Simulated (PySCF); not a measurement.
Mg(Et)(SeH) (C₂H₆MgSe), SMILES C[CH2][Mg][SeH]. Atoms are numbered in the order given.

```xyz
10

Mg    -0.1049    -0.6625    -0.1836
C     -0.7376    -2.4100    -1.1760
C     -1.6147    -2.1929    -2.4211
H     -1.2751    -3.0402    -0.4430
H      0.1638    -2.9906    -1.4481
H     -1.0969    -1.6034    -3.1976
H     -2.5479    -1.6532    -2.1842
H     -1.9150    -3.1444    -2.8979
Se     0.6083     1.3947     0.9422
H      1.3616     0.5809     1.9214
```

Coordinates come from a B3LYP-D3(BJ)/def2-SVP optimisation. The structure was generated by enumeration; whether it is a known compound was not checked. The values are those of a single conformer.

Calculation: M06-2X/def2-TZVP (PySCF).

Atomic charges (e):

```tsv
atom	meta-Löwdin	IAO	Mulliken	Löwdin
Mg1	1.22	1.33	0.70	0.25
C2	-0.71	-0.83	-0.64	-0.54
C3	-0.32	-0.40	-0.41	-0.36
H4	0.10	___	0.16	0.14
H5	0.10	___	0.16	0.14
H6	0.10	___	0.13	0.12
H7	0.10	___	0.13	0.12
H8	0.10	___	0.14	0.11
Se9	-0.73	___	-0.51	-0.05
H10	0.06	0.04	0.13	0.07
```

Task: What belongs in the gaps? (Estimate from the structure and the level; the computed values follow.)

Result: 
- H4, IAO: 0.12
- H5, IAO: 0.12
- H6, IAO: 0.13
- H7, IAO: 0.13
- H8, IAO: 0.13
- Se9, IAO: -0.77
